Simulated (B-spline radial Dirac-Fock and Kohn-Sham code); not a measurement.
## U³⁶⁺: scattering cross sections and density moments

System: U³⁶⁺ in the configuration [Kr] 4d10 4f10.

Input of the calculation (task.json; shells as n, l, electrons):

```json
{"items": [{
  "Z": 92,
  "q": 36,
  "cfg": [[1, 0, 2], [2, 0, 2], [2, 1, 6], [3, 0, 2], [3, 1, 6], [3, 2, 10], [4, 0, 2], [4, 1, 6], [4, 2, 10], [4, 3, 10]],
  "A": 238,
  "rrms": 5.8571,
  "do": ["scatter"],
  "s": [0.0, 0.06, 0.07, 0.09, 0.11, 0.14, 0.17, 0.21, 0.26, 0.33, 0.41, 0.5, 0.63, 0.78, 0.97, 1.21, 1.5, 1.86, 2.32, 2.88, 3.58, 4.46, 5.54],
  "pz": [0, 0.1, 0.2, 0.3, 0.4, 0.5, 0.6, 0.8, 1.0, 1.2, 1.4, 1.6, 1.8, 2.0, 2.5, 3.0, 4.0, 5.0, 7.0, 10.0, 15.0, 20.0, 30.0, 40.0, 60.0, 100.0],
  "hv_scatter": [2000, 5000, 8047.8, 10000, 17479.3, 200000, 500000, 1000000]
}]}
```

Command: `python xray_run.py task.json out`

Level of theory: Dirac-Fock densities; a B-spline atomic structure program.

| Item | Value |
| --- | --- |
| Sum of ⟨r⟩ | 12.28 bohr |
| Sum of ⟨r²⟩ | 3.959 bohr² |
| Sum of ⟨1/r⟩ | 739.19 per bohr |
| Langevin diamagnetic susceptibility | -3.14 × 10⁻⁶ cm³/mol |
| Lamb shielding (α²/3)Σ⟨1/r⟩ | 13120 ppm |

Coherent scattering is the Thomson cross section weighted by f₀², without anomalous dispersion; incoherent scattering is Klein-Nishina weighted by S. The Lamb formula is the non-relativistic shielding expression. Electron correlation is left out. A dash stands where the photon energy is too low for the approximation behind that column; near and below the binding energies the other columns are rough too.

```
hν (keV)  coherent (b)  incoherent (b)  incoherent per electron (b)
       2          2058               –                            –
       5          1922               –                            –
  8.0478          1703               –                            –
      10          1545               –                            –
 17.4793          1001           7.395                        0.132
     200         27.54           19.81                        0.354
     500         5.172           15.46                        0.276
    1000         1.372           11.60                        0.207
```

Incoherent scattering overtakes coherent scattering between 200 and 500 keV.
